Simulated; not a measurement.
Spin states of NbH3, started trigonal planar. Each multiplicity (1, 3) was relaxed separately from this start (or a copy with other small noise):

```xyz
4

Nb    -0.0262     0.0093     0.0088
H      1.9374     0.0473     0.0066
H     -0.9788     1.6438     0.0090
H     -0.9324    -1.7004    -0.0244
```

Charge 0. Energies are electronic, without zero-point terms. Only these multiplicities were tried. The triplet first stopped at a saddle point (169i cm⁻¹); it was displaced by 0.2 Å along that mode and relaxed again to the minimum listed below. The multiplicity alone is fixed; the spatial state is the one that the search reached.

Results with PBE/def2-TZVP with def2 ECPs (unrestricted):

```
state                          ΔE (kcal/mol)  <S²>  point group                                        bonding                                                      Hessian
-----------------------------  -------------  ----  -----------  ---------------------------------------------  -----------------------------------------------------------
broken-symmetry M_S = 0 state            7.2  0.98          C2v                    same bonds, trigonal planar  not proven a minimum (small imaginary modes left: 38i cm⁻¹)
triplet                                  0.0  2.01           Cs  same bonds, pyramidal, angles summing to 348°                                                      minimum
```

- broken-symmetry M_S = 0 state: distances Nb1–H2 1.769 Å, Nb1–H3 1.769 Å, Nb1–H4 1.790 Å; angles at Nb1 119, 121, 121°.
- triplet: distances Nb1–H2 1.771 Å, Nb1–H3 1.771 Å, Nb1–H4 1.786 Å; angles at Nb1 114, 117, 117°.

Spin–orbit coupling is left out, which matters for heavy atoms.
broken-symmetry M_S = 0 state: With <S²> = 0.98, this M_S = 0 solution mixes singlet and triplet and is not a pure singlet.
